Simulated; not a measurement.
Input (PBE/def2-TZVPD):

Input:
```yaml
crystal:
  periodic: [false, false, false]
  atoms:
    - {symbol: In, position_ang: [0.14474588, 0.07552198, 0.26034827]}
    - {symbol: O, position_ang: [1.04721742, 0.36249829, -1.53043968]}
    - {symbol: H, position_ang: [0.45433642, 0.07253254, -2.23716014]}
    - {symbol: O, position_ang: [-1.71957524, -0.72531941, 0.09804356]}
    - {symbol: H, position_ang: [-2.16802176, -0.87054049, 0.93926404]}
basis:
  gaussian:
    orbitals: def2-TZVPD
hamiltonian:
  xc: {name: PBE}
total_charge: -1
```

Output:

```
Functional definition: PBE
integrals: 0.06 GiB planned
901 factors; their error is unknown
mean field: 0.49 GiB planned
mean field evaluation 1: about -9298.2306 eV, gradient 3.7e1 eV
mean field evaluation 2: about -9274.6607 eV, gradient 1.2e2 eV
mean field evaluation 4: about -9300.6853 eV, gradient 2.6e0 eV
mean field evaluation 8: about -9300.6960 eV, gradient 2.0e-1 eV
mean field evaluation 16: about -9300.6879 eV, gradient 1.8e-4 eV
mean field -9300.68786516 eV, -341.7939748120 hartree, gradient 3.1e-5 eV, S^2 0.000000; 0 other end points of the search recorded, 0 dependent functions left out
reference -9300.68791196 eV, -341.7939765317 hartree; 20, 20 occupied and 134, 134 virtual orbitals, 901 factors
Total energy: -9300.68791196 eV, -341.7939765317 hartree
```

This state (charge -1, singlet) is run at the relaxed geometry of the species with charge 0 and multiplicity 2.
